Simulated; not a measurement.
Molecule: CH$_{7}$N$_{2}$Si, charge 0, multiplicity 2. It need not be the lowest isomer of its formula. 
Coordinates optimised at B3LYP-D3(BJ)/def2-TZVP:
SMILES: C[Si](N)N
```xyz
11

C      1.5264    -0.8564     0.2954
Si    -0.0278    -0.0566    -0.4195
N     -1.5089    -0.6880     0.1919
N      0.0189     1.5944     0.1066
H      1.5367    -0.7363     1.3831
H      2.4316    -0.4057    -0.1175
H      1.5477    -1.9228     0.0674
H     -2.0454    -1.3937    -0.2816
H     -2.0058    -0.2606     0.9585
H     -0.7093     2.2329    -0.1760
H      0.9049     2.0719     0.1772
```
Charge 0, spin multiplicity 2.

Basis-set convergence of Hartree-Fock and MP2 correlation energies (hartree) with the program. Correlated levels leave the core frozen unless marked. Open shells are spin-unrestricted. No spin-orbit coupling. No relativistic terms.

| basis | functions | E(HF) | E(corr, MP2) |
|---|---|---|---|
| aug-cc-pV(D+d)Z | 164 | -439.83441 | -0.60652 |
| aug-cc-pV(T+d)Z | 354 | [?] | [?] |

Task: Fill in the missing entries.

Result: 
- aug-cc-pV(T+d)Z, E(HF): -439.89114
- aug-cc-pV(T+d)Z, E(corr, MP2): -0.72805
